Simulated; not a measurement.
Species: As+. Configuration: [Ar] 3d10 4s1.75 4p2 5p0.25 (fractional occupations, a model configuration).

Method: scalar-relativistic Kohn-Sham, B86b exchange with PBE correlation, spin-polarised, spherical densities, finite nucleus; open shells are filled with parallel spins first; Fermi nuclear charge, rms radius 4.0968 fm; computed with a radial shooting solver on a logarithmic mesh with Libxc functionals.

Energy parts (hartree):
| part | energy |
|---|---|
| total | -2260.72333 |
| kinetic | 2304.26826 |
| electron-nucleus | -5435.57353 |
| Hartree | 954.33135 |
| exchange-correlation | -83.74940 |

Orbitals (lengths in bohr, moments of r in powers of bohr; r(max) is where P^2 peaks):
orbital,occ.,eigenvalue (hartree),<r^4>,r(max),<r^2>
1s up,1,-431.1898,0.00001998,0.02973,0.002786
1s down,1,-431.1855,0.00001998,0.02973,0.002786
2s up,1,-55.07402,0.004069,0.1700,0.04847
2s down,1,-55.07217,0.004068,0.1700,0.04847
2p up,3,-48.34505,0.002972,0.1363,0.03845
2p down,3,-48.34152,0.002972,0.1363,0.03845
3s up,1,-7.42408,0.2734,0.5216,0.4125
3s down,1,-7.41823,0.2724,0.5216,0.4121
3p up,3,-5.34280,0.3461,0.5209,0.4478
3p down,3,-5.33600,0.3433,0.5210,0.4468
3d up,5,-1.92362,0.7970,0.4770,0.5830
3d down,5,-1.91282,0.7570,0.4768,0.5727
4s up,1,-0.94633,24.31,1.595,3.925
4s down,0.75,-0.86426,24.55,1.573,3.914
4p up,2,-0.57005,55.98,1.879,5.807
4p down,0,-0.48651,61.47,1.869,6.014
5p up,0.25,-0.14908,3295,5.823,47.18

The highest occupied level is 5p up at -4.057 eV. The configuration is held as typed, so some empty levels lie below it. The spin density at the nucleus is 5.527 e/bohr^3 (1s -0.135, 2s 0.094, 3s -0.011, 4s 5.579). Summed over all electrons, <r^2> = 39.89 bohr^2, which gives a Langevin (diamagnetic) susceptibility term of -31.6 x 10^-6 cm^3/mol. Spin moment in Bohr magnetons: 2.5. The density falls to 0.001 e/bohr^3 at r = 3.92 bohr.

Run on one thread of a shared host, so times are rough (Arm Neoverse V2): 0.19 s of CPU time, 0.19 s wall, 18 iterations on 2314 mesh points.
